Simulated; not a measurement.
Saddle point of C2H8SZn, singlet (C₂H₆Zn ([CH3][Zn][CH3]) + H₂S → CH₄SZn ([CH3][Zn][SH]) + CH₄; bonds formed: Zn1–S5, C2–H4; bonds broken: Zn1–C2, H4–S5), PBE0-D4/def2-TZVP structure:

| atom | x (Å) | y (Å) | z (Å) |
| --- | --- | --- | --- |
| Zn1 | -0.2202 | -0.2768 | -0.0470 |
| C2 | 0.9080 | 1.1950 | 0.9697 |
| C3 | -0.4626 | -2.1899 | -0.2983 |
| H4 | -0.2188 | 1.5634 | -0.0151 |
| S5 | -1.4316 | 1.6750 | -1.0864 |
| H6 | 1.9160 | 0.9444 | 0.6262 |
| H7 | 0.8675 | 2.2867 | 1.0441 |
| H8 | 0.7720 | 0.8177 | 1.9884 |
| H9 | -1.4796 | -2.4704 | -0.0152 |
| H10 | -0.3262 | -2.4465 | -1.3513 |
| H11 | 0.2392 | -2.7761 | 0.2970 |
| H12 | -0.5636 | 1.6777 | -2.1122 |

Energies are electronic, without zero-point energy. Barriers and step energies count from the start structure reached by relaxing down the imaginary mode; all methods use the PBE0-D4 structures, on which another method's saddle can fall below an end. Program: an electronic-structure code. Basis: def2-TZVPP, with def2-QZVPP for the basis limit. Cores are frozen in the correlated methods. The 3s and 3p shells of Cu and Zn are frozen; filled d shells are correlated. B3LYP uses VWN-RPA correlation. Extrapolation: Hartree–Fock as exp(−7.88 √X), correlation as X^−2.97.

```tsv
method	barrier (kcal/mol)	step energy (kcal/mol)
SPW92	10.92	-23.93
PBE-D4	?	-26.44
BLYP-D4	20.85	-26.74
r2SCAN-D4	17.23	-27.70
B97M-V	21.11	-28.59
PBE0-D4	18.50	-27.54
B3LYP-D4	?	-27.62
r2SCAN0-D4	19.02	-28.38
BHLYP-D4	25.15	-29.00
CAM-B3LYP-D4	23.81	-27.26
wB97X-V	23.64	-27.27
wB97M-V	23.25	-26.75
B2PLYP	23.06	-28.00
PBE-QIDH	?	-27.94
RPA on PBE	24.73	-25.23
HF	32.88	-32.91
MP2	22.43	-26.83
CCSD	25.70	-27.27
CCSD(T)	23.52	-26.68
```

Task: Fill in the withheld barriers. (To be estimated.)

Result: By the calculation: PBE-QIDH 20.69; PBE-D4 16.29; B3LYP-D4 22.29 kcal/mol. Each is the energy of the saddle less that of the start structure, by the same method.

For comparison, the barrier by CCSD(T) at an estimated basis limit (MP2 extrapolated from triple and quadruple zeta, plus CCSD(T) − MP2 in triple zeta) is 22.28 kcal/mol.

No T1 diagnostic of these runs exceeds 0.013.

Exchanges of this kind with a chalcogen hydride build sulfide and selenide films.

Labels in which every atom is bracketed show which atoms are joined, not bond orders.

For scale, one of the runs: CCSD(T)/def2-TZVPP, 280 basis functions, launched by `dft run in.yaml --threads 8 --pin off --events-out ev --progress --plain --max-ram 19148MiB`. The run took 2.4 min on 8 CPU threads of an Arm Neoverse V2 (shared host), with 7.7 GiB of host memory at its peak.
